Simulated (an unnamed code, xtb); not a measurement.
## Isomers of CH12N2Si3 in order of energy

4 gas-phase structures of CH12N2Si3, from a drawn sample of its isomers (lower ones may exist). Each was relaxed with GFN2-xTB; where two conformers were screened, the lower at r2SCAN-D4/def2-SVP is listed:

A. `CN[SiH2]N([SiH3])[SiH3]`, a singlet
B. `CN[Si@@H]([SiH3])N[SiH3]`, a singlet
C. `C[SiH2]N([SiH3])[SiH2]N`, a singlet
D. `C[SiH](N[SiH3])N[SiH3]`, a singlet

Question: Which do you expect lowest at r2SCAN-D4/def2-SVP, and how would the others follow?

Answer: Calculated order at r2SCAN-D4/def2-SVP: C (0.0), D (6.2), A (80.9), B (140.3) kJ/mol.

Energies above the lowest of each column, in kJ/mol; the last columns are at B3LYP-D3(BJ)/def2-SVP geometries and were run for some of them only (a dash: not run or not comparable):

```
structure  GFN2-xTB  HF/STO-3G  r2SCAN-D4/def2-SVP  B3LYP-D3(BJ)/def2-SVP  CCSD(T)/def2-SVP + ΔMP2/def2-TZVPP
        C      21.0       13.7                 0.0                    0.0                                 0.0
        D       0.8        0.0                 6.2                    1.2                                 3.1
        A       0.0       68.7                80.9                   69.5                                   –
        B     102.6      106.3               140.3                      –                                   –
```

CCSD(T)/def2-SVP + ΔMP2/def2-TZVPP puts C lowest of those it was run on, with D within 1 kcal/mol; GFN2-xTB picks A. Some further structures that were screened fall inside this span and aren't listed. Flexible structures stand in one conformer each, not always the lowest. Frequencies (GFN2-xTB) were run for C, D alone. ΔMP2 is the change of the MP2 energy from the smaller to the larger basis.

Over these structures GFN2-xTB departs from r2SCAN-D4/def2-SVP by 33.5 kJ/mol on average once a common shift is removed. The r2SCAN-D4/def2-SVP energy: about 2.3 s on a shared host (unnamed code).

Hardware used for the timed runs behind this: 4 threads of Arm Neoverse V1. The machines were shared with other jobs. The unnamed code was a development build.
